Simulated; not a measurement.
Species: Si29H35(NH2)1 nanodot, groups spread as far apart as possible (charge 0, multiplicity 1).

These are PBE0-D3(BJ)/def2-SVP // PBE-D3(BJ)/def2-SVP values and carry that method's errors.

Input:
```yaml
crystal:
  periodic: [false, false, false]
  atoms:
    - { symbol: Si, position_ang: [0.120007, 0.141062, -0.052661] }
    - { symbol: Si, position_ang: [-1.239878, -1.217678, 1.293116] }
    - { symbol: Si, position_ang: [-1.23107, 1.502558, -1.411027] }
    - { symbol: Si, position_ang: [1.469206, -1.230281, -1.402686] }
    - { symbol: Si, position_ang: [1.477822, 1.478755, 1.322161] }
    - { symbol: Si, position_ang: [-2.494527, -2.713603, -0.025764] }
    - { symbol: Si, position_ang: [-2.692952, 0.144176, -2.668609] }
    - { symbol: Si, position_ang: [-2.704026, 0.142606, 2.54581] }
    - { symbol: Si, position_ang: [-2.493496, 2.958118, -0.050905] }
    - { symbol: Si, position_ang: [0.101944, -2.471708, -2.870431] }
    - { symbol: Si, position_ang: [0.076991, -2.495465, 2.772288] }
    - { symbol: Si, position_ang: [0.150263, 2.762132, -2.849271] }
    - { symbol: Si, position_ang: [0.109414, 2.744259, 2.768645] }
    - { symbol: Si, position_ang: [2.698218, -2.704766, -0.030848] }
    - { symbol: Si, position_ang: [2.942459, 0.123192, -2.651953] }
    - { symbol: Si, position_ang: [2.909367, 0.098297, 2.591356] }
    - { symbol: Si, position_ang: [2.760423, 2.926774, -0.026926] }
    - { symbol: Si, position_ang: [-3.933907, -1.429453, -1.413034] }
    - { symbol: Si, position_ang: [-3.963117, 1.706419, 1.303567] }
    - { symbol: Si, position_ang: [-1.255392, -3.940115, -1.619117] }
    - { symbol: Si, position_ang: [-1.442246, -1.212085, -4.134815] }
    - { symbol: Si, position_ang: [-1.460032, 1.498838, 4.019831] }
    - { symbol: Si, position_ang: [-1.245732, 4.21091, 1.513832] }
    - { symbol: Si, position_ang: [1.430774, -3.96066, 1.518087] }
    - { symbol: Si, position_ang: [1.641635, -1.263558, 4.040632] }
    - { symbol: Si, position_ang: [1.703307, 1.504695, -4.107776] }
    - { symbol: Si, position_ang: [1.525671, 4.202012, -1.584425] }
    - { symbol: Si, position_ang: [4.162006, -1.464576, 1.340496] }
    - { symbol: Si, position_ang: [4.212031, 1.665923, -1.392882] }
    - { symbol: H, position_ang: [-3.616614, 1.035332, -3.468055] }
    - { symbol: H, position_ang: [-3.634148, -0.746051, 3.344238] }
    - { symbol: H, position_ang: [-3.291267, 3.887924, -0.936616] }
    - { symbol: H, position_ang: [0.984952, -3.281116, -3.792534] }
    - { symbol: H, position_ang: [-0.824617, -3.282861, 3.693515] }
    - { symbol: H, position_ang: [-0.718814, 3.581047, -3.776441] }
    - { symbol: H, position_ang: [0.989558, 3.5433, 3.702595] }
    - { symbol: H, position_ang: [3.499568, -3.635016, -0.913281] }
    - { symbol: H, position_ang: [3.863581, -0.763557, -3.458659] }
    - { symbol: H, position_ang: [3.840023, 0.974625, 3.398699] }
    - { symbol: H, position_ang: [3.569074, 3.843455, 0.862595] }
    - { symbol: H, position_ang: [-4.583954, -2.347959, -2.424901] }
    - { symbol: H, position_ang: [-5.044164, -0.781682, -0.628038] }
    - { symbol: H, position_ang: [-5.065374, 1.071303, 0.501287] }
    - { symbol: H, position_ang: [-4.597687, 2.645357, 2.302988] }
    - { symbol: H, position_ang: [-2.259958, -4.561594, -2.563886] }
    - { symbol: H, position_ang: [-0.452568, -5.060271, -1.014927] }
    - { symbol: H, position_ang: [-2.383013, -2.204241, -4.777878] }
    - { symbol: H, position_ang: [-0.78943, -0.41585, -5.230847] }
    - { symbol: H, position_ang: [-2.401835, 2.497212, 4.65188] }
    - { symbol: H, position_ang: [-0.828231, 0.696227, 5.123805] }
    - { symbol: H, position_ang: [-2.241615, 4.847633, 2.454905] }
    - { symbol: H, position_ang: [-0.443066, 5.311829, 0.876724] }
    - { symbol: H, position_ang: [0.62142, -5.049967, 0.87057] }
    - { symbol: H, position_ang: [2.424837, -4.609945, 2.452676] }
    - { symbol: H, position_ang: [1.008325, -0.463651, 5.14628] }
    - { symbol: H, position_ang: [2.581586, -2.262773, 4.674257] }
    - { symbol: H, position_ang: [1.060011, 0.71766, -5.216312] }
    - { symbol: H, position_ang: [2.655142, 2.496359, -4.735016] }
    - { symbol: H, position_ang: [0.739485, 5.311676, -0.941563] }
    - { symbol: H, position_ang: [2.529961, 4.829345, -2.523022] }
    - { symbol: H, position_ang: [4.788155, -2.41244, 2.336716] }
    - { symbol: H, position_ang: [5.2711, -0.82907, 0.547368] }
    - { symbol: H, position_ang: [5.30992, 1.014419, -0.597395] }
    - { symbol: H, position_ang: [4.853952, 2.608047, -2.384563] }
    - { symbol: N, position_ang: [-3.231871, -3.838768, 1.112964] }
    - { symbol: H, position_ang: [-3.729528, -4.646344, 0.723142] }
    - { symbol: H, position_ang: [-3.787559, -3.426865, 1.870732] }
basis:
  gaussian: { orbitals: def2-svp }
hamiltonian:
  xc: pbe0
  dispersion: d3bj
output:
  orbitals: { seedname: orb }
  forces: true
scf:
  lower_state_search: light
magnetization:
  spin_polarized: false
```

Output:

```
Functional definition: PBE0
6916 factors; integrals over basis functions are off by at most 8.7e-4 eV
mean field evaluation 1: about -230378.7626 eV, gradient 5.2e1 eV
mean field evaluation 2: about -230364.1600 eV, gradient 9.0e1 eV
mean field evaluation 4: about -230384.7108 eV, gradient 1.1e1 eV
mean field evaluation 8: about -230385.2999 eV, gradient 1.2e0 eV
mean field evaluation 16: about -230385.3055 eV, gradient 3.8e-4 eV
mean field -230385.30549825 eV, -8466.5038162920 hartree, gradient 4.9e-5 eV, S^2 0.000000; 0 other end points of the search recorded, 0 dependent functions left out
reference -230385.30557274 eV, -8466.5038190292 hartree; 225, 225 occupied and 496, 496 virtual orbitals, 6916 factors
Total energy: -230390.76151631 eV, -8466.7043212572 hartree
Atom 0 at     0.120007     0.141062    -0.052661 Å, force     0.004769    -0.003044     0.000503 eV/Å
Atom 1 at    -1.239878    -1.217678     1.293116 Å, force     0.009412     0.012856    -0.014318 eV/Å
Atom 2 at    -1.231070     1.502558    -1.411027 Å, force     0.019613    -0.018523     0.020364 eV/Å
Atom 3 at     1.469206    -1.230281    -1.402686 Å, force    -0.019335     0.019661     0.014476 eV/Å
Atom 4 at     1.477822     1.478755     1.322161 Å, force    -0.020566    -0.015108    -0.016687 eV/Å
Atom 5 at    -2.494527    -2.713603    -0.025764 Å, force    -0.065084    -0.132411     0.150060 eV/Å
Atom 6 at    -2.692952     0.144176    -2.668609 Å, force    -0.033236     0.053975    -0.051191 eV/Å
Atom 7 at    -2.704026     0.142606     2.545810 Å, force    -0.049481    -0.060005     0.056696 eV/Å
Atom 8 at    -2.493496     2.958118    -0.050905 Å, force    -0.055126     0.052665    -0.058394 eV/Å
Atom 9 at     0.101944    -2.471708    -2.870431 Å, force     0.060457    -0.059682    -0.043088 eV/Å
Atom 10 at     0.076991    -2.495465     2.772288 Å, force    -0.059893    -0.054401     0.047487 eV/Å
Atom 11 at     0.150263     2.762132    -2.849271 Å, force    -0.059519     0.056468    -0.051063 eV/Å
Atom 12 at     0.109414     2.744259     2.768645 Å, force     0.058307     0.052855     0.050324 eV/Å
Atom 13 at     2.698218    -2.704766    -0.030848 Å, force     0.055209    -0.049236    -0.061028 eV/Å
Atom 14 at     2.942459     0.123192    -2.651953 Å, force     0.050191    -0.060649    -0.053111 eV/Å
Atom 15 at     2.909367     0.098297     2.591356 Å, force     0.050402     0.059457     0.050987 eV/Å
Atom 16 at     2.760423     2.926774    -0.026926 Å, force     0.054642     0.047430     0.058345 eV/Å
Atom 17 at    -3.933907    -1.429453    -1.413034 Å, force    -0.121789    -0.027755     0.003370 eV/Å
Atom 18 at    -3.963117     1.706419     1.303567 Å, force    -0.104766     0.017138     0.005626 eV/Å
Atom 19 at    -1.255392    -3.940115    -1.619117 Å, force    -0.005504    -0.103530    -0.015422 eV/Å
Atom 20 at    -1.442246    -1.212085    -4.134815 Å, force    -0.014174    -0.010330    -0.106596 eV/Å
Atom 21 at    -1.460032     1.498838     4.019831 Å, force    -0.016989     0.007500     0.107199 eV/Å
Atom 22 at    -1.245732     4.210910     1.513832 Å, force    -0.005175     0.106966     0.016824 eV/Å
Atom 23 at     1.430774    -3.960660     1.518087 Å, force    -0.000399    -0.110597     0.015905 eV/Å
Atom 24 at     1.641635    -1.263558     4.040632 Å, force     0.018730    -0.004747     0.107712 eV/Å
Atom 25 at     1.703307     1.504695    -4.107776 Å, force     0.018010     0.007044    -0.106702 eV/Å
Atom 26 at     1.525671     4.202012    -1.584425 Å, force     0.007876     0.107025    -0.014797 eV/Å
Atom 27 at     4.162006    -1.464576     1.340496 Å, force     0.108798    -0.017550     0.007758 eV/Å
Atom 28 at     4.212031     1.665923    -1.392882 Å, force     0.107950     0.016736    -0.007631 eV/Å
Atom 29 at    -3.616614     1.035332    -3.468055 Å, force     0.109611    -0.118711     0.108559 eV/Å
Atom 30 at    -3.634148    -0.746051     3.344238 Å, force     0.114718     0.111183    -0.100073 eV/Å
Atom 31 at    -3.291267     3.887924    -0.936616 Å, force     0.101803    -0.116352     0.110756 eV/Å
Atom 32 at     0.984952    -3.281116    -3.792534 Å, force    -0.109599     0.103043     0.114243 eV/Å
Atom 33 at    -0.824617    -3.282861     3.693515 Å, force     0.115444     0.103235    -0.119052 eV/Å
Atom 34 at    -0.718814     3.581047    -3.776441 Å, force     0.109065    -0.104898     0.117021 eV/Å
Atom 35 at     0.989558     3.543300     3.702595 Å, force    -0.109478    -0.100722    -0.116965 eV/Å
Atom 36 at     3.499568    -3.635016    -0.913281 Å, force    -0.102026     0.118070     0.111653 eV/Å
Atom 37 at     3.863581    -0.763557    -3.458659 Å, force    -0.116508     0.111721     0.102860 eV/Å
Atom 38 at     3.840023     0.974625     3.398699 Å, force    -0.117705    -0.110058    -0.103075 eV/Å
Atom 39 at     3.569074     3.843455     0.862595 Å, force    -0.102908    -0.115701    -0.112097 eV/Å
Atom 40 at    -4.583954    -2.347959    -2.424901 Å, force     0.086426     0.110894     0.119952 eV/Å
Atom 41 at    -5.044164    -0.781682    -0.628038 Å, force     0.142070    -0.084874    -0.096975 eV/Å
Atom 42 at    -5.065374     1.071303     0.501287 Å, force     0.145767     0.086493     0.102575 eV/Å
Atom 43 at    -4.597687     2.645357     2.302988 Å, force     0.085875    -0.113749    -0.120288 eV/Å
Atom 44 at    -2.259958    -4.561594    -2.563886 Å, force     0.118932     0.081383     0.112685 eV/Å
Atom 45 at    -0.452568    -5.060271    -1.014927 Å, force    -0.102944     0.151842    -0.082639 eV/Å
Atom 46 at    -2.383013    -2.204241    -4.777878 Å, force     0.114050     0.120713     0.085960 eV/Å
Atom 47 at    -0.789430    -0.415850    -5.230847 Å, force    -0.088200    -0.098791     0.144690 eV/Å
Atom 48 at    -2.401835     2.497212     4.651880 Å, force     0.115729    -0.120679    -0.085603 eV/Å
Atom 49 at    -0.828231     0.696227     5.123805 Å, force    -0.085983     0.102398    -0.148712 eV/Å
Atom 50 at    -2.241615     4.847633     2.454905 Å, force     0.118907    -0.085559    -0.114169 eV/Å
Atom 51 at    -0.443066     5.311829     0.876724 Å, force    -0.103594    -0.146673     0.086481 eV/Å
Atom 52 at     0.621420    -5.049967     0.870570 Å, force     0.107063     0.148463     0.089516 eV/Å
Atom 53 at     2.424837    -4.609945     2.452676 Å, force    -0.118501     0.087325    -0.113175 eV/Å
Atom 54 at     1.008325    -0.463651     5.146280 Å, force     0.086378    -0.103174    -0.147996 eV/Å
Atom 55 at     2.581586    -2.262773     4.674257 Å, force    -0.115000     0.119047    -0.084378 eV/Å
Atom 56 at     1.060011     0.717660    -5.216312 Å, force     0.087098     0.100491     0.147499 eV/Å
Atom 57 at     2.655142     2.496359    -4.735016 Å, force    -0.114934    -0.118390     0.084469 eV/Å
Atom 58 at     0.739485     5.311676    -0.941563 Å, force     0.101213    -0.149781    -0.088164 eV/Å
Atom 59 at     2.529961     4.829345    -2.523022 Å, force    -0.121468    -0.084140     0.114188 eV/Å
Atom 60 at     4.788155    -2.412440     2.336716 Å, force    -0.083471     0.115602    -0.120265 eV/Å
Atom 61 at     5.271100    -0.829070     0.547368 Å, force    -0.150296    -0.088006     0.103270 eV/Å
Atom 62 at     5.309920     1.014419    -0.597395 Å, force    -0.148901     0.089717    -0.103472 eV/Å
Atom 63 at     4.853952     2.608047    -2.384563 Å, force    -0.085345    -0.115134     0.119259 eV/Å
Atom 64 at    -3.231871    -3.838768     1.112964 Å, force    -0.290261     0.075083    -0.101751 eV/Å
Atom 65 at    -3.729528    -4.646344     0.723142 Å, force     0.195930     0.313874     0.159384 eV/Å
Atom 66 at    -3.787559    -3.426865     1.870732 Å, force     0.217710    -0.165390    -0.289780 eV/Å
Dipole moment:    -0.284761    -0.198993     0.084459 e Å
```
